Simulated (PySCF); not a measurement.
Species: (Me2Al-mu-NHMe)2, C6H20Al2N2.
Structure used (PBE0-D3(BJ)/def2-SVP), in Å, numbered top down from 1:
```xyz
30
C6H20Al2N2 angstrom
Al    -0.1068    0.6355    1.2831
C     -1.6017    1.9087    1.1551
C      0.9612    0.3799    2.9182
N      1.1033    0.8416   -0.2654
C      1.0144    2.0559   -1.0801
Al     0.4856   -0.8727   -1.0326
C     -0.6349   -0.5416   -2.6157
C      1.9591   -2.1790   -1.0000
N     -0.6447   -1.1256    0.5674
C     -2.0710   -1.4138    0.3943
H     -2.0845    1.9063    0.1626
H     -2.3908    1.6872    1.8942
H     -1.2741    2.9447    1.3484
H      1.7509   -0.3823    2.7923
H      0.3422    0.0575    3.7734
H      1.4658    1.3100    3.2326
H      2.0675    0.7311    0.0548
H      1.2883    2.9594   -0.5106
H     -0.0174    2.1926   -1.4325
H      1.6611    2.0062   -1.9720
H     -1.4123    0.2216   -2.4397
H     -0.0356   -0.1934   -3.4745
H     -1.1558   -1.4560   -2.9480
H      2.7355   -1.9503   -1.7504
H      1.6045   -3.2009   -1.2200
H      2.4654   -2.2218   -0.0193
H     -0.2320   -1.8559    1.1507
H     -2.2411   -2.3757   -0.1172
H     -2.5371   -0.6305   -0.2193
H     -2.6086   -1.4398    1.3567
```

Computed, not measured: PySCF 2.14.0, density-fitted response routines, TDDFT B3LYP/def2-SVPD, vertical, gas phase, core orbitals frozen in the response.

```tsv
state	E (eV)	E (hartree)	f	|μ| (D)	main configurations (H = HOMO, L = LUMO)
S1	5.83	0.2142	0.013	0.78	H→L (97%)
S2	6.02	0.2212	0.087	1.95	H-1→L (96%)
S3	6.08	0.2236	0.013	0.75	H-2→L (95%)
S4	6.38	0.2344	0.0000	0.00	H→L+2 (86%), H-3→L (9%)
S5	6.59	0.2422	0.017	0.83	H→L+1 (95%)
S6	6.63	0.2435	0.0017	0.26	H-1→L+2 (97%)
S7	6.68	0.2454	0.0000	0.02	H-2→L+2 (83%), H-3→L (9%)
S8	6.69	0.2459	0.026	1.01	H→L+3 (96%)
S9	6.75	0.2481	0.0076	0.54	H-1→L+1 (91%)
S10	6.79	0.2495	0.028	1.04	H-2→L+1 (67%), H-1→L+3 (26%)
S11	6.86	0.2522	0.0000	0.02	H-3→L (81%), H-2→L+2 (12%)
S12	6.87	0.2523	0.0042	0.40	H-1→L+3 (69%), H-2→L+1 (27%)
S13	6.91	0.2541	0.0059	0.47	H-2→L+3 (96%)
S14	7.33	0.2694	0.0003	0.11	H-3→L+2 (65%), H→L+5 (27%)
S15	7.37	0.2708	0.0037	0.37	H-4→L (94%)
```

Triplets (Tamm–Dancoff): T1 5.74 eV, H→L (94%); T2 5.89 eV, H-1→L (91%); T3 5.96 eV, H-2→L (91%); T4 6.27 eV, H→L+2 (78%), H-3→L (14%).

The lowest singlet lies at 5.83 eV (213 nm, ultraviolet) and is weak; its leading configuration is HOMO→LUMO (97%). The most intense listed level is S2 at 6.02 eV (206 nm, f = 0.087), 0.19 eV above S1. S11/S12 lie within about 0.01 eV of each other. Löwdin shares by element: HOMO carbon 34% or more, nitrogen 26% (atoms not listed hold the other 39%); LUMO aluminium 41%, hydrogen 9% or more (atoms not listed hold the other 51%). The oscillator strengths of these states sum to 0.207; summed over the whole spectrum of an exact calculation they would give the number of electrons, 96 (Thomas–Reiche–Kuhn). Of the 15 states listed, 6 reach f = 0.01 and 4 stay under 0.0005. Weighted by f, the mean energy of these states is 6.35 eV. The window holds the lowest 15 singlets.

The run took 2.3 min wall, 5.2 min CPU (grids of density and orbitals included) on 2 threads, AMD EPYC 7R43 (x86_64), no GPU, shared host, and the process peaked at 2.2 GiB of memory.

One conformer stands for the species.
